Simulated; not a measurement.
**Molecular dynamics of BClH5NO**

Input:

```yaml
crystal:
  periodic: [false, false, false]
  atoms:
    - { symbol: B, position_ang: [0.136068, 0.434446, -0.116315] }
    - { symbol: Cl, position_ang: [-0.408076, -0.399724, 2.295081] }
    - { symbol: O, position_ang: [1.363144, -0.024363, -0.428222] }
    - { symbol: H, position_ang: [1.345551, -0.880003, -0.867355] }
    - { symbol: H, position_ang: [-0.894268, 0.076385, -0.622473] }
    - { symbol: "N", position_ang: [0.14924, 1.725888, 0.671439] }
    - { symbol: H, position_ang: [1.063863, 2.171876, 0.732809] }
    - { symbol: H, position_ang: [-0.580047, 2.400621, 0.453241] }
    - { symbol: H, position_ang: [-0.107973, 1.070773, 1.666295] }
basis:
  gaussian: { orbitals: def2-SVP }
hamiltonian:
  xc: pbe0
  dispersion: d4
md:
  timestep: 0.5
  n_steps: 200
  ensemble: nve
  temperature: 300.0
  initial_velocities: maxwell_boltzmann
  seed: 4633
```

Launched with:

```bash
$ dft run input.yaml --threads 2 --pin off --max-ram 3072MiB --backend cpu --events-out ev --progress --plain --runs-dir out
```

It starts at the highest image of a converged band, a first-order saddle point between two minima.

Output, in part (step lines, the closing report, with atoms numbered from 0):

```
md step     0: t =     0.00 fs  T =   300.0 K  F+E_penalty+E_count = -16803.72537581 eV  E_kin = 0.271446 eV  conserved = -16803.45392981 eV  (25 SCF iters)
[... lines left out ...]
Total energy: -16803.95637369 eV, -617.5340066024 hartree
Atom 0 at     0.247699     0.738521    -0.419196 Å, force    -0.821747     1.198026     0.712256 eV/Å
Atom 1 at    -0.489622    -0.623557     2.581043 Å, force    -0.141803    -0.890658     0.533536 eV/Å
Atom 2 at     1.386322     0.016282    -0.476962 Å, force    -0.329302    -1.396606    -0.349274 eV/Å
Atom 3 at     1.146255    -0.904819    -0.708254 Å, force     0.513979     0.723323     0.085846 eV/Å
Atom 4 at    -0.884645     0.423812    -0.777205 Å, force     0.531635    -0.333028    -0.296553 eV/Å
Atom 5 at     0.266695     1.999519     0.240786 Å, force    -0.306366    -1.476440    -0.564925 eV/Å
Atom 6 at     1.061105     2.386584     0.677814 Å, force     1.197746     0.550232     0.431596 eV/Å
Atom 7 at    -0.495478     2.624561     0.144863 Å, force    -0.793410     0.629435     0.029212 eV/Å
Atom 8 at    -0.329421     0.473009     1.974464 Å, force     0.149267     0.995715    -0.581695 eV/Å
Dipole moment:    -0.026207     0.293801    -0.189089 e Å
```

The steps, from the saved trajectory:

```csv
time (fs),T (K),potential energy less start (eV),conserved less start (meV/atom)
0,300,0.000,0.00
3,191,0.100,0.15
6,147,0.139,0.11
9,130,0.154,0.08
12,148,0.139,0.11
15,149,0.138,0.10
18,135,0.150,0.08
21,82,0.198,0.14
24,122,0.161,0.06
27,117,0.167,0.15
30,167,0.121,0.10
33,197,0.094,0.05
36,148,0.139,0.17
39,141,0.145,0.12
42,174,0.114,0.05
45,157,0.131,0.16
48,196,0.095,0.12
51,270,0.028,0.05
54,242,0.054,0.14
57,258,0.039,0.11
60,311,-0.009,0.09
63,321,-0.018,0.12
66,395,-0.085,0.06
69,424,-0.111,0.12
72,435,-0.121,0.13
75,512,-0.192,0.00
78,458,-0.141,0.20
81,580,-0.253,0.07
84,574,-0.247,0.06
87,594,-0.265,0.08
90,543,-0.218,0.17
93,644,-0.311,-0.03
96,542,-0.218,0.16
99,580,-0.253,0.06
```

The run went to its last step. The conserved energy stayed within 0.22 meV per atom of its start (net change 0.12 meV per atom), so the integration is sound. The kinetic energy rose, since the run started high on the potential surface and went downhill. It ends in pieces (BH4NO + ClH), so much of that is their flight and rotation, not heat. A run of 0.1 ps of so small a system gives no equilibrium averages. The orbitals stay closed-shell, which can raise the energy where a bond breaks towards radicals; this wasn't checked here.

Between its relaxed ends the band would form Cl2–H9 and break B1–Cl2, N6–H9. These pairs go: Cl2–H9 1.63 → 1.26 Å, B1–Cl2 2.61 → 3.38 Å, N6–H9 1.22 → 2.39 Å. In the last frame they stand as after the step (other bonds may differ from the relaxed reactants and products). It ends as BH4NO + ClH. Pairs count as bonded within 1.25 times the sum of covalent radii (0.12 Å more for H–H).

Last frame:

```xyz
9
Properties=species:S:1:pos:R:3
B 0.248 0.739 -0.419
Cl -0.490 -0.624 2.581
O 1.386 0.016 -0.477
H 1.146 -0.905 -0.708
H -0.885 0.424 -0.777
N 0.267 2.000 0.241
H 1.061 2.387 0.678
H -0.495 2.625 0.145
H -0.329 0.473 1.974
```

Time of the run: 4.9 min on 2 threads of Arm Neoverse V2 (shared host), peak memory 0.15 GiB.
